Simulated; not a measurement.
The gradient vanishes at this geometry of SiH5.

```xyz
6

Si     0.0000     0.0000     0.0649
H      0.0000     0.0000     1.5650
H      1.5083     0.0000    -0.4074
H      0.0000     1.5083    -0.4074
H     -1.5083     0.0000    -0.4074
H      0.0000    -1.5083    -0.4074
```
Charge 0, spin multiplicity 2.

Task: A frequency calculation with frozen-core MP2/6-31G, unrestricted as run follows. What does it show?

Result: Saddle of order 3, 529i, 426i, 426i cm⁻¹. Modes (cm⁻¹): 529i, 426i, 426i, 827, 912, 912, 1065, 1398, 1724, 1724, 1897, 2218. The lowest imaginary mode moves mainly H4, H3, H6, H5. Stepping along it and relaxing lowers the energy by 12.43 kJ/mol: the bonds are kept, in a shape that is trigonal bipyramidal (that point against this one: H–Si 1.51/1.66 against 1.50/1.58 Å; sorted bond angles differing by up to 35°), and the point group is then D3h (first-order saddle, 1131i cm⁻¹). Further pushes lead 110.7 kJ/mol lower still, to a shallow minimum of a very loose contact (lowest mode 38 cm⁻¹) (separated H4Si + H (closest contact H···H 3.9 Å), [H].[SiH4]; C3v). At the final point <S²> of the reference = 0.75. At the end point: Which piece holds the spin is not read from the run. At the end point: Distances between the pieces and their soft modes are only loosely converged.
